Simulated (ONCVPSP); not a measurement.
**Plane-wave convergence, ONCV potential for potassium (K)**

- Element: K (Z = 19)
- Generator: ONCVPSP 4.0.1
- Type: optimised norm-conserving Vanderbilt (ONCV)
- Functional: PBEsol
- Relativity: scalar-relativistic
- Frozen core: [Ne]
- Valence charge: 9
- Reference configuration: 3s2 3p6 4s1
- Partial waves: 3s+4s: rc 2.00 bohr, ncon 4, nbas 7, qcut 7 1/bohr, 2 projectors; 3p: rc 2.20 bohr, ncon 5, nbas 8, qcut 7.6 1/bohr, 1 projector; d scattering state at 0.26 Ha: rc 1.90 bohr, ncon 4, nbas 8, qcut 5.1 1/bohr, 2 projectors, debl 3.6 Ha
- Local potential: polynomial inside 1.35 bohr (lpopt 5, dvloc0 4 Ha)
- Core correction: Teter function fitted to the true core (icmod 2), fcfact 0.55

Question: For each optimised wave give the share of its norm inside rc, the residual kinetic energy above qcut (Ha) and the cutoffs (Ha) for errors of 10, 1, 0.1 and 0.01 mHa per electron.

Answer:

| wave | norm inside rc | residual KE | 10 mHa | 1 mHa | 0.1 mHa | 0.01 mHa |
| --- | --- | --- | --- | --- | --- | --- |
| 3s | 0.921 | 7.3e-08 | 8.7 | 13.4 | 16.8 | 19.5 |
| 4s | 0.027 | 4.0e-08 | 2.2 | 9.4 | 14.3 | 18.0 |
| 3p | 0.893 | 9.8e-09 | 8.8 | 12.0 | 14.8 | 16.9 |
| d projector 1 | 0.225 | 3.4e-03 | 11.1 | 24.9 | 62.0 | 74.6 |
| d projector 2 | 0.158 | 1.4e-01 | 40.6 | 80.0 | 90.0 | 119.2 |

The occupied waves need 13 Ha and 17 Ha for 1 and 0.1 mHa. The cutoffs count occupied waves only; projector 2 of the d channel, the hardest unoccupied one, needs 80 Ha at the loose tolerance.

Time and hardware: the ONCVPSP run behind this took 6 s of wall time on one thread (processor not recorded).
